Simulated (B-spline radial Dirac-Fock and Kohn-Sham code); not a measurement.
The computed values come from a radial finite-basis atomic code: ΔSCF Dirac-Fock with Breit, self-energy and vacuum polarisation, finite nucleus, configuration average. Correlation and solid-state effects are left out.

**Question.** An atom or ion in its tabulated ground configuration has these computed binding energies (the last is its least bound level). Which is it?

```
level  binding energy (eV)
2p1/2                148.4
2p3/2                147.8
   3s                44.73
```

**Answer.** Si³⁺: Z = 14 with 11 electrons, [Ne] 3s1.

**Question.** An atom or ion in its tabulated ground configuration has these computed binding energies (the last is its least bound level). Which is it?

```
level  binding energy (eV)
   1s             149647.2
   2s              35067.6
2p1/2              34196.9
2p3/2              28327.8
   3s              13778.4
3p1/2              13425.2
3p3/2              11851.0
```

**Answer.** Fm⁸²⁺: Z = 100 with 18 electrons, [Ne] 3s2 3p6. The hydrogen-like estimate √(E/Ry) = 104.9 for the K level lies 4.9 above Z (screening lowers it, relativity raises it); the outermost level, at 11851.0 eV, fixes the charge.
